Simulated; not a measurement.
Reactions of C$_{3}$H$_{5}$ClSn, SMILES `C#C[CH](Cl)[SnH3]`.

Gas-phase electronic energies from the program, PBE0-D4/def2-TZVP geometries. CCSD(T)/CBS is the MP2 limit (def2-TZVPP, def2-QZVPP) plus CCSD(T) − MP2 in def2-TZVPP, frozen cores. This one scheme is used for every species, atoms too. Functionals use def2-TZVPP. Open shells (•) are unrestricted, without spin–orbit coupling. Spin–orbit coupling would lower the free atoms: a little for C, Cl; strongly for Sn. Elements past krypton have def2 core potentials. For Sn outer-core shells are correlated without core-valence functions, so the limit isn't a true one: a few kJ/mol of doubt a bond, and 10 to 20 or more in all where bonds break to atoms. One conformer a species, not always the lowest.

```
                                                reaction  ωB97X-V (kJ/mol)  B2PLYP (kJ/mol)  PBE0-D4 (kJ/mol)  CCSD(T)/CBS(def2) (kJ/mol)
           `C#C[CH](Cl)[SnH3]` → `C#[C][SnH]([CH3])[Cl]`              -214             -219              -205                        -226
            `C#C[CH](Cl)[SnH3]` → `Cl[C]1=C[CH2][SnH2]1`               -96              -84              -108                         -95
  `C#C[CH](Cl)[SnH3]` + H₂ → `Cl[CH2][SnH3]` + acetylene               -42              -42               -34                         -41
           `C#C[CH](Cl)[SnH3]` → 3 C• + Cl• + 5 H• + Sn•              3444             3390              3454                        3446
          `C#C[CH](Cl)[SnH3]` + H₂ → `C#CCCl` + `[SnH4]`               -44              -44               -41                         -31
`C#C[CH](Cl)[SnH3]` + `O=CO` → `O=C[O][SnH3]` + `C#CCCl`               -67              -67               -57                         -64
```

Largest T1 diagnostic: 0.017, for `O=C[O][SnH3]`.

Wall times of runs on species here (2 to 10 atoms): PBE0-D4/def2-TZVPP single point (10 runs), 0.05 to 3.9 s each on 2 to 4 threads; CCSD(T)/def2-QZVPP single point (4 runs), 0.15 s to 8 min each on 2 threads, plus one NVIDIA H100 GPU for one of the runs; MP2/def2-QZVPP single point (6 runs), 8.5 to 22 s each on 2 to 4 threads; CCSD(T)/def2-TZVPP single point (10 runs), 0.1 s to 3.7 min each on 2 to 4 threads. They ran on various AMD EPYC, Arm Neoverse and Intel Xeon processors (where recorded). Some hosts and some GPUs were shared with other jobs. The program was a development build.
